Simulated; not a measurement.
The numbers below are computed, except where a source is named.
Isoelectronic series with 18 electrons, each ion in its NIST ground configuration. Level of theory: non-relativistic Kohn-Sham, BLYP, spin-polarised, spherical densities, point nucleus (a radial shooting solver on a logarithmic mesh with Libxc functionals). Total energies (hartree) and screening constants sigma, defined by e = -(Z - sigma)^2 / (2 n^2) hartree (* marks an orbital that is empty in some or all of the ions):

ion    configuration  E (hartree)     4s*     3d*      3p      3s     2p
Ir59+           [Ar]  -13165.9391  13.928  14.527  13.193  12.360  9.845
Pb64+           [Ar]  -15019.3804  13.910  14.507  13.178  12.345  9.843
Fr69+           [Ar]  -16995.0474  13.895  14.490  13.164  12.332  9.840
U74+            [Ar]  -19092.9394  13.881  14.474  13.152  12.320  9.838
No84+           [Ar]  -23655.3969  13.859  14.449  13.132  12.300  9.835
Bh89+           [Ar]  -26119.9617  13.850  14.438  13.124  12.292  9.833

Estimate the row of Bk79+ ([Ar]).

Answer. E (hartree) -21313.0561; 4s* 13.870; 3d* 14.461; 3p 13.142; 3s 12.310; 2p 9.836.

Timing: 7 timed runs behind this needed 0.08 s of wall time each, on one thread (processor not recorded).
